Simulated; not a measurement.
The gradient vanishes at this geometry of SiGeCl2.

```xyz
4

Si    -0.3705    -0.4823    -1.1632
Ge    -0.4213    -0.5484     1.2438
Cl     1.6463    -0.4452    -0.0404
Cl    -0.8547     1.4759    -0.0402
```
Charge 0, spin multiplicity 1.

Task: Is this stationary point a minimum or a saddle point for PBE0-D3(BJ)/def2-TZVP, restricted? Give the evidence from the Hessian.

Result: Minimum. Harmonic wavenumbers (cm⁻¹): 149, 175, 238, 320, 321, 425. The finite-difference Hessian keeps the D3 coordination weights fixed.
